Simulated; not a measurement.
C4H8CuN2O4⁺, that is Cu(en)(ox) with one electron fewer. Charge 1, multiplicity 3. Geometry r2SCAN-D4/def2-SVP; atoms count from 1.

Cartesian coordinates in Å:
```
Cu 0.189 -0.414 -0.401
N -0.276 -0.358 1.564
C -0.339 1.064 1.979
C -0.985 1.860 0.856
N -0.263 1.555 -0.404
H -1.179 -0.827 1.701
H 0.398 -0.896 2.117
H -0.892 1.194 2.924
H 0.693 1.410 2.152
H -2.036 1.556 0.723
H -0.981 2.939 1.082
H 0.609 2.093 -0.473
H -0.806 1.808 -1.235
O 0.580 -0.457 -2.288
C 0.945 -1.531 -2.825
O 1.237 -1.958 -3.888
C 1.036 -2.850 -1.421
O 1.412 -3.906 -1.796
O 0.660 -2.282 -0.367
```

Single mean-field runs in def2-TZVP are fitted with def2-universal-jkfit.

(1) Estimate the Mulliken populations from the PBE0/def2-TZVP orbitals of the program.

(2) Where does the spin sit?

(3) And the Mayer bond orders between heavy atoms (over 0.3)?

Results:

(1) 
| atom | charge (e) | spin (α − β) | d electrons |
| --- | --- | --- | --- |
| Cu1 | 0.26 | 0.61 | 9.48 |
| N2 | -0.34 | 0.11 | – |
| C3 | -0.19 | 0.00 | – |
| C4 | -0.19 | 0.00 | – |
| N5 | -0.34 | 0.11 | – |
| H6 | 0.29 | 0.00 | – |
| H7 | 0.31 | 0.00 | – |
| H8 | 0.19 | 0.00 | – |
| H9 | 0.18 | 0.00 | – |
| H10 | 0.18 | 0.00 | – |
| H11 | 0.19 | 0.00 | – |
| H12 | 0.29 | 0.00 | – |
| H13 | 0.31 | 0.00 | – |
| O14 | -0.29 | 0.18 | – |
| C15 | 0.33 | 0.15 | – |
| O16 | -0.11 | 0.26 | – |
| C17 | 0.33 | 0.15 | – |
| O18 | -0.11 | 0.26 | – |
| O19 | -0.29 | 0.18 | – |
Mulliken values depend strongly on the basis.

(2) Summed by element: Cu 0.61, N 0.21, C 0.30, H -0.01, O 0.88, of 2 unpaired in all. Largest on single atoms: Cu1 0.61, O16 0.26, O18 0.26.

(3) Cu1–N2 0.61 (2.02 Å); Cu1–N5 0.61 (2.02 Å); Cu1–O14 0.58 (1.93 Å); Cu1–O19 0.58 (1.93 Å); N2–C3 0.94 (1.48 Å); C3–C4 1.00 (1.52 Å); C4–N5 0.94 (1.48 Å); O14–C15 1.48 (1.25 Å); C15–O16 2.14 (1.18 Å); C15–C17 0.51 (1.93 Å); C17–O18 2.14 (1.18 Å); C17–O19 1.48 (1.25 Å).
